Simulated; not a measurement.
Neutral nobelium inside a hard spherical wall (all orbitals vanish at R), configuration held at [Rn] 5f14 7s2 and not refilled when levels cross. All-electron calculation, scalar-relativistic Kohn-Sham, PBE, spin-polarised, spherical densities, finite nucleus; Fermi nuclear charge, rms radius 5.9 fm (estimated from 0.836 A^(1/3) + 0.57 fm). Program: a radial shooting solver on a logarithmic mesh with Libxc functionals. Eigenvalues in eV for spin up, with the zero of energy where the potential of the charges vanishes at infinity; a dash marks a level that is unbound or too diffuse for the functional's potential to be trusted. A positive occupied level is held by the wall or, in an anion where self-interaction has pushed it up, behind a barrier. The pressure on the wall is -dE/dV.

R (bohr)  E (hartree)  kinetic (hartree)    e(6s)    e(6p)   e(5f)   e(7s)  e(7p, empty)  e(6d, empty)  pressure (GPa)
free      -36541.6537          45156.286  -63.649  -25.642  -5.826  -4.115             -             -               0
20        -36541.6537          45156.286  -63.649  -25.642  -5.826  -4.115        -0.795        -0.262        < 0.0001
15        -36541.6537          45156.286  -63.648  -25.641  -5.825  -4.114        -0.769        -0.246        < 0.0001
12        -36541.6536          45156.289  -63.631  -25.623  -5.807  -4.100        -0.657        -0.190         0.00310
8         -36541.6429          45156.376  -63.178  -25.177  -5.361  -3.690         0.547         0.439           0.391
7         -36541.6247          45156.492  -62.714  -24.724  -4.904  -3.185         1.683         1.021            1.36
6         -36541.5755          45156.757  -61.871  -23.912  -4.071  -2.073         3.957         2.111            5.10
4         -36540.9502          45159.607  -56.937  -19.342   0.978   7.844        21.316         9.203             131
3.5       -36540.2661          45162.680  -53.465  -16.052   4.723  16.551        34.887        14.475             384
2         -36519.4215          45244.967   -3.459   44.047  59.426  178.04        240.40        101.93           30700
1.5       -36458.4727          45460.703   101.60   181.17  148.16  491.59        601.69        279.61          257000

Run times: 11 timed runs behind this took 0.29 to 0.39 s of wall time each (median 0.36 s), on one thread (processor not recorded).
